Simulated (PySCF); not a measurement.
CH₄Cl₂FNSi (SMILES CN[Si](F)(Cl)Cl), singlet, geometry from GFN2-xTB; BHANDHLYP/6-31G run with PySCF.

This input is right and runs as meant.

Here is a job for PySCF.
```python
from pyscf import gto, scf, dft

mol = gto.M(
    atom='''
C    -2.46123543    0.36801598    0.77158938
N    -1.07915094    0.27071256    1.19743060
Si    0.27064775   -0.02541538    0.20102445
F     1.44979294   -0.29861980    1.26207255
Cl    0.91496766    1.49246996   -0.94782171
Cl   -0.04038514   -1.66553610   -0.89017086
H    -3.11450805    0.00641667    1.56572822
H    -2.60755127   -0.25229248   -0.10912477
H    -2.74227582    1.39556390    0.52432724
H    -0.91930340    0.73274621    2.08039698
''',
    basis='6-31g',
    verbose=3,
)

mf = dft.RKS(mol)
mf.xc = 'bhandhlyp'
mf.kernel()
```

It converges to -1404.86526 Eh.

Edit:
```diff
 mf = dft.RKS(mol)
-mf.xc = 'bhandhlyp'
+mf.xc = '50*HF + 0.5*B88, LYP'
 mf.kernel()
```

**Question.** What happens when this is run?

**Answer.** Exact exchange was typed in per cent. The run ends without an error, but with the wrong result: -6843.27855 Eh against -1404.86526 Eh for the correct input (-5438.41 Eh). Signs: functional in use 50*HF + 0.5*B88, LYP in place of bhandhlyp.

Edit:
```diff
 mf = dft.RKS(mol)
-mf.xc = 'bhandhlyp'
+mf = mf.define_xc_('0.5*HF + 0.5*B88, LYP', xctype='GGA')
 mf.kernel()
```

**Question.** What happens when this is run?

**Answer.** The hybrid was given through define_xc_ with an HF term. The run ends without an error, but the exact-exchange term is dropped: -1355.78870 Eh against -1404.86526 Eh for the correct input.
